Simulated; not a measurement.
Reaction (formal exchange of groups at the Si–C bond): `C=C[Si](O)([SiH3])[SiH3]` + `CCC(C)N` → `N[Si](O)([SiH3])[SiH3]` + `C=CC(C)CC`

Program: an electronic-structure code. Geometries: PBE0-D4/def2-TZVP. ΔE: electronic, gas phase. CCSD(T)/CBS adds triple-zeta CCSD(T) − MP2 to the extrapolated MP2 energy (def2 sets, frozen cores). Functionals use def2-TZVPP. B3LYP here is the variant with VWN-RPA as its local correlation; programs differ in this. One conformer a species, not always the lowest.

`C=C[Si](O)([SiH3])[SiH3]`:

```xyz
16

C     2.496    0.850    0.377
C     1.500    0.394   -0.379
Si   -0.189   -0.001    0.298
O    -0.292    0.413    1.902
Si   -0.577   -2.309    0.179
Si   -1.778    1.156   -0.994
H     3.475    1.081   -0.032
H     2.372    1.004    1.446
H     1.681    0.247   -1.443
H    -0.335    1.349    2.108
H     0.387   -3.058    1.029
H    -0.403   -2.745   -1.235
H    -1.963   -2.642    0.604
H    -1.530    0.916   -2.443
H    -3.165    0.723   -0.675
H    -1.679    2.623   -0.742
```

`CCC(C)N`:

Z-matrix (Å, degrees):
```
C
C 1 1.518
H 1 1.094 2 111.1
H 1 1.093 2 111.8 3 120.4
H 1 1.092 2 111.4 3 -119.9
C 2 1.530 1 114.1 3 -57.7
H 2 1.098 1 109.9 3 -179.8
H 2 1.096 1 109.3 3 64.0
N 6 1.457 2 114.9 1 -60.0
C 6 1.517 2 110.9 1 176.4
H 6 1.098 2 107.7 1 58.3
H 9 1.015 6 110.0 2 -60.8
H 9 1.012 6 111.0 2 57.4
H 10 1.095 6 110.4 2 62.8
H 10 1.092 6 111.3 2 -56.6
H 10 1.091 6 110.6 2 -177.8
```

`N[Si](O)([SiH3])[SiH3]`:

```xyz
14

N    -0.233   -0.800    1.758
Si    0.377   -0.217    0.273
O     2.007   -0.520    0.143
Si   -0.013    2.100    0.227
Si   -0.784   -1.333   -1.437
H    -0.367   -1.787    1.910
H    -0.037   -0.321    2.623
H     2.446   -0.232   -0.659
H     0.413    2.734    1.508
H     0.763    2.735   -0.876
H    -1.455    2.399    0.011
H    -2.179   -0.827   -1.560
H    -0.101   -1.130   -2.747
H    -0.837   -2.800   -1.172
```

`C=CC(C)CC`:

Z-matrix (Å, degrees):
```
C
C 1 1.495
C 1 1.531 2 111.2
C 1 1.526 2 110.3 3 -123.0
H 1 1.098 2 108.0 3 118.4
C 2 1.325 1 125.7 3 -118.3
H 2 1.091 1 115.3 3 61.9
C 3 1.518 1 113.9 2 63.8
H 3 1.097 1 108.7 2 -59.1
H 3 1.096 1 108.3 2 -173.9
H 4 1.092 1 111.3 2 -58.7
H 4 1.093 1 110.9 2 -179.3
H 4 1.094 1 110.7 2 61.2
H 6 1.084 2 121.7 1 -179.5
H 6 1.086 2 121.3 1 0.3
H 8 1.092 3 111.2 1 179.6
H 8 1.094 3 111.0 1 59.7
H 8 1.092 3 111.3 1 -59.8
```

(1) Is it downhill or uphill in electronic energy at CCSD(T)/CBS, and by how much? (An estimate is asked.)

(2) What do these levels give: PBE-D4, r2SCAN-D4, PBE0-D4, PBE, PBE0, B3LYP, MP2/def2-TZVPP, SCS-MP2/def2-TZVPP, CCSD/def2-TZVPP, MP2/def2-QZVPP, SCS-MP2/def2-QZVPP, HF/CBS(def2)? (Best estimate.)

Largest T1 diagnostic among the species: 0.013.

Results:

(1) Computed: Downhill: ΔE = -92.8 kJ/mol.

(2) The program gave: PBE-D4 -85.3, r2SCAN-D4 -90.3, PBE0-D4 -88.0, PBE -85.1, PBE0 -87.8, B3LYP -90.0, MP2/def2-TZVPP -96.0, SCS-MP2/def2-TZVPP -93.9, CCSD/def2-TZVPP -91.4, MP2/def2-QZVPP -97.8, SCS-MP2/def2-QZVPP -95.7, HF/CBS(def2) -94.4 kJ/mol.

Wall times of runs on species here (14 to 18 atoms): PBE0-D4/def2-TZVPP single point (4 runs), 1.8 to 10 s each on 2 to 4 threads, plus one NVIDIA H100 GPU for 3 of the runs; PBE-D4/def2-TZVPP single point (4 runs), 2.1 to 7 s each on 2 to 4 threads, plus one NVIDIA H100 GPU for 3 of the runs; r2SCAN-D4/def2-TZVPP single point (4 runs), 2.5 to 10 s each on 2 to 4 threads, plus one NVIDIA H100 GPU for 3 of the runs; CCSD(T)/def2-TZVPP single point (4 runs), 4 s to 11 min each on 2 to 4 threads, plus one NVIDIA H100 GPU for 3 of the runs; PBE0-D4/def2-TZVP relaxation (4 runs), 15 to 46 s each on 2 to 4 threads, plus one NVIDIA H100 GPU for 3 of the runs; PBE0-D4/def2-TZVP vibrational analysis (2 runs), 2.3 to 4 min each on 2 to 4 threads, plus one NVIDIA H100 GPU for one of the runs. They ran on AMD EPYC 7R13 or Intel Xeon Platinum 8375C (where recorded). Some hosts and some GPUs were shared with other jobs. The program was a development build.
